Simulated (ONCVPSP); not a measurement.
**Ac ONCV: all-electron and pseudo phase curves**

| Item | Value |
| --- | --- |
| Element | Ac |
| Generator | ONCVPSP 4.0.1 |
| Type | optimised norm-conserving Vanderbilt (ONCV) |
| Functional | LDA (Perdew-Zunger) |
| Relativity | scalar-relativistic |
| Frozen core | [Xe] 4f14 5d10 |
| Valence charge | 11 |
| Reference configuration | 6s2 6p6 6d1 7s2 |
| Partial waves | 6s+7s: rc 2.85 bohr, ncon 3, nbas 6, qcut 4.2 1/bohr, 3 projectors, debl 3.8 Ha; 6p: rc 2.95 bohr, ncon 4, nbas 8, qcut 5.2 1/bohr, 2 projectors, debl 3.2 Ha; 6d: rc 4.00 bohr, ncon 5, nbas 10, qcut 3.6 1/bohr, 2 projectors, debl 2.5 Ha; f scattering state at 0.42 Ha: rc 3.40 bohr, ncon 4, nbas 9, qcut 3.1 1/bohr, 2 projectors, debl 3.9 Ha |
| Local potential | polynomial inside 2.20 bohr (lpopt 4, dvloc0 4 Ha) |
| Core correction | none |

In the f channel the program set the typed energies aside and used -0.004, 3.896 Ha.

The phase is arctan(r·R′/R) of the radial function R(r), unwrapped; energies in Ha, scanned from -3 to 5 Ha. A pole is an energy at which the radial function vanishes at the test radius. The pseudo phase is shifted by a multiple of π to meet the all-electron one at the reference energy, and phase errors are pseudo minus all-electron; the curves can meet again beyond the range given. Levels narrower than the energy grid can be missing from the lists of poles. Where the grid stepped over a known ghost or core level, its pole and its step of π were put in at the level’s energy.

```
channel  radius (bohr)  reference energy (Ha)      poles, all-electron     poles, pseudo  unbroken range about the reference energy with phases within 0.05 rad  phase error 1 Ha above the reference energy (rad)
      s           2.90                  -0.15              -1.43, 1.76       -1.43, 1.76                                                        the whole range                                             -0.000
      p           2.99                  -0.74              -0.55, 2.46       -0.56, 2.46                                                              below 3.9                                             -0.009
      d           4.06                  -0.09  -2.95, 0.10, 1.59, 3.94  0.10, 1.58, 3.88                                                            -2.9 to 4.6                                             -0.004
      f           3.45                  -0.00         0.07, 1.55, 4.07        0.10, 4.06                                                             0.0 to 0.0                                             +2.541
```

Phases in the f channel:

```csv
E (Ha),all-electron,pseudo
-2.98,1.440,1.447
-2.54,1.428,1.438
-2.10,1.412,1.426
-1.66,1.391,1.411
-1.22,1.358,1.389
-0.78,1.299,1.353
-0.34,1.128,1.253
0.10,-1.666,-1.571
0.54,-3.054,-1.796
0.98,-4.471,-1.936
1.42,-4.677,-2.262
1.86,-4.799,-3.439
2.30,-5.061,-4.279
2.74,-7.312,-4.503
3.18,-7.711,-4.602
3.62,-7.801,-4.662
4.06,-7.854,-4.713
4.50,-7.902,-4.773
4.94,-7.976,-4.911
```

Time and hardware: the ONCVPSP run behind this needed 7.1 s of wall time on one thread (processor not recorded).
